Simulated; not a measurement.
Values are calculated unless marked as measured or tabulated.
Kinetic energies: the exact non-interacting value of the Kohn-Sham orbitals and orbital-free approximations, as 100 (|E| - |E exact|)/|E exact|, negative where the magnitude is too small. Species: Am+ [Rn] 5f7 7s1; Sn2+ [Kr] 4d10 5s2; Ca [Ar] 4s2; Cs4+ [Kr] 4d10 5s2 5p3. Level of theory: non-relativistic Kohn-Sham, exchange-only LDA, spin-polarised, spherical densities, point nucleus (a radial shooting solver on a logarithmic mesh with Libxc functionals). Every spin shell is full or empty, so the densities are truly spherical. Functionals are evaluated on that one density, not self-consistently.

functional,Am+,Sn2+,Ca,Cs4+
exact (hartree),27679.7,6014.47,674.160,7541.62
Thomas-Fermi,-4.35,-5.29,-6.96,-5.17
von Weizsacker,-66.61,-58.47,-43.43,-59.71
TF + vW,+29.04,+36.24,+49.61,+35.11
TF + vW/9,-0.64,-0.68,-0.67,-0.70
TF + vW/5,+2.33,+3.01,+4.36,+2.88
LC94,+0.04,+0.07,+0.06,+0.04
revAPBEK,+0.18,+0.30,+0.49,+0.26
Perdew 92,-0.64,-0.67,-0.66,-0.69
Thakkar,-0.81,-0.57,-0.23,-0.63
Pearson,-0.78,-0.92,-1.42,-0.92
PG1,+11.61,+15.06,+22.34,+14.49
DePristo-Kress,-0.19,-0.09,-0.01,-0.13
Ernzerhof,-0.45,-0.40,-0.16,-0.44

Cost: 4 timed runs behind this needed 0.2 to 0.48 s of wall time each, on one thread (processor not recorded).
